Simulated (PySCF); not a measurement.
Species: Mo(CO)6, C6MoO6 (singlet state).
Bonds: Mo1–C2, Mo1–C4, Mo1–C6, Mo1–C8, Mo1–C10, Mo1–C12, C2–O3, C4–O5, C6–O7, C8–O9, C10–O11, C12–O13.

Computed by this run: PySCF 2.14.0, PBE0-D3(BJ)/def2-SVP geometry optimisation, gas phase, def2 core potentials past Kr; density fitting, grid level 1; the optimiser is geomeTRIC in internal coordinates, started from a GFN2-xTB structure with every atom displaced at random (about 0.03 Å).

Step 0: E = -20328.0022 eV
```
atom  x, y, z in Å  |  force x, y, z in eV/Å
Mo1     0.0633   -0.0761    0.0143   -1.746   4.854  -1.121
C2     -0.0333   -0.0134    1.9750    0.209  -0.648  -1.130
O3     -0.0964   -0.0029    3.0899   -0.195   0.242   3.328
C4      0.1092    0.0180   -1.9883   -0.704  -0.812  -3.461
O5      0.0013    0.0043   -3.1440    0.481   0.317   2.172
C6      1.9703    0.0179   -0.0026    6.403  -0.902   0.427
O7      3.1453   -0.0077   -0.0034   -3.033   0.428  -0.123
C8     -1.9310    0.0017   -0.0286   -6.198  -0.915   0.514
O9     -3.1173   -0.0130    0.0308    4.660   0.355  -0.414
C10    -0.0150    1.9729    0.0385    0.252   0.191  -0.096
O11    -0.0395    3.1061    0.0412   -0.101   0.614   0.054
C12     0.0325   -1.9766    0.0219    0.226   0.823  -0.130
O13    -0.0589   -3.0833   -0.0225   -0.255  -4.548  -0.019
```

Step 1: E = -20328.9920 eV
```
atom  x, y, z in Å  |  force x, y, z in eV/Å
Mo1     0.0392   -0.0367   -0.0024   -0.363   1.605  -0.111
C2      0.0248   -0.0310    2.0347   -0.209  -0.153  -0.340
O3      0.0078   -0.0284    3.1709    0.054   0.047   0.631
C4      0.0304    0.0296   -2.0513   -0.234  -0.402  -0.563
O5     -0.0726    0.0357   -3.1914    0.208   0.133   0.416
C6      2.0502    0.0015    0.0689    1.666  -0.324  -0.054
O7      3.2013   -0.0127    0.1029   -1.007   0.143  -0.004
C8     -2.0085    0.0016   -0.0754   -1.156  -0.393   0.350
O9     -3.1578    0.0025   -0.0573    0.967   0.121  -0.160
C10    -0.0230    2.0429    0.0047    0.186  -0.468  -0.018
O11    -0.0486    3.1799    0.0043   -0.059   0.267   0.020
C12     0.0276   -2.0510    0.0167   -0.120   0.079  -0.265
O13    -0.0402   -3.1862   -0.0032    0.066  -0.655   0.098
```

Step 2: E = -20329.0377 eV
```
atom  x, y, z in Å  |  force x, y, z in eV/Å
Mo1     0.0347   -0.0161    0.0048   -0.321   0.302  -0.160
C2     -0.1131    0.0050    2.0519    0.439  -0.103   0.163
O3     -0.1896    0.0261    3.1916   -0.107   0.013  -0.139
C4      0.0819   -0.0048   -2.0512   -0.285  -0.008   0.249
O5      0.0484    0.0008   -3.1902    0.110   0.008  -0.202
C6      2.0816    0.0178   -0.0567   -0.113  -0.132   0.394
O7      3.2206    0.0301   -0.0915    0.215   0.040  -0.099
C8     -2.0235   -0.0334    0.0151    0.623   0.035  -0.104
O9     -3.1595   -0.0363    0.0464   -0.566  -0.014  -0.015
C10     0.0335    2.0407    0.0523   -0.040  -0.181  -0.131
O11     0.0295    3.1802    0.0785    0.011   0.146   0.037
C12     0.0169   -2.0597   -0.0078   -0.030  -0.356  -0.015
O13    -0.0307   -3.2025   -0.0209    0.062   0.250   0.021
```

Step 3: E = -20329.0747 eV
```
atom  x, y, z in Å  |  force x, y, z in eV/Å
Mo1     0.0160   -0.0009   -0.0047    0.030  -0.271   0.084
C2     -0.0089   -0.0174    2.0476   -0.053   0.094   0.178
O3     -0.0265   -0.0136    3.1905    0.014  -0.038  -0.192
C4      0.0068    0.0116   -2.0579    0.009   0.056   0.179
O5     -0.0325    0.0268   -3.1969    0.032  -0.022  -0.185
C6      2.0719   -0.0046    0.0467   -0.382   0.083  -0.132
O7      3.2098   -0.0016    0.0661    0.349  -0.028   0.046
C8     -2.0383   -0.0196   -0.0422    0.466   0.111   0.077
O9     -3.1759   -0.0179   -0.0508   -0.433  -0.043  -0.030
C10     0.0064    2.0443    0.0117   -0.020   0.065   0.002
O11    -0.0041    3.1853    0.0262    0.010   0.055  -0.004
C12     0.0152   -2.0505   -0.0079   -0.071  -0.325  -0.026
O13    -0.0093   -3.1940   -0.0063    0.049   0.264   0.003
```

Q: Estimate the geometry and energy of step 4. (The exact step hangs on the optimiser's Hessian estimate; all steps are aligned on step 3, rigid shifts and turns removed.)

A: E = -20329.0807 eV, largest force 0.126 eV/Å
```
atom  x, y, z in Å  |  force x, y, z in eV/Å
Mo1     0.0162   -0.0065   -0.0002   -0.039   0.032  -0.029
C2     -0.0214   -0.0144    2.0512    0.011   0.015   0.011
O3     -0.0470   -0.0122    3.1923    0.000  -0.010  -0.003
C4      0.0208    0.0120   -2.0539   -0.036  -0.009  -0.021
O5     -0.0062    0.0246   -3.1950    0.041   0.000   0.031
C6      2.0698   -0.0046    0.0278    0.062   0.013  -0.018
O7      3.2115   -0.0047    0.0387   -0.070  -0.003   0.008
C8     -2.0365   -0.0133   -0.0291   -0.103   0.012   0.046
O9     -3.1789   -0.0139   -0.0352    0.124  -0.008  -0.022
C10     0.0017    2.0487    0.0145    0.022  -0.013   0.012
O11    -0.0088    3.1899    0.0273   -0.003  -0.022  -0.008
C12     0.0144   -2.0582   -0.0073   -0.038  -0.044  -0.007
O13    -0.0049   -3.1996   -0.0089    0.029   0.037   0.000
```

The energy changes by -0.0060 eV. The first-order estimate −F·Δx gives -0.0120 eV and the mean of the old and new forces, exact on a quadratic surface, -0.0059 eV. The step makes an angle of 79° with the force vector and moves no atom by more than 0.028 Å.

What follows is the cost of the whole optimisation. Time: 4.2 min; peak memory 0.96 GiB. Hardware: one thread, Intel Xeon 6975P-C (x86_64), no GPU, shared host.
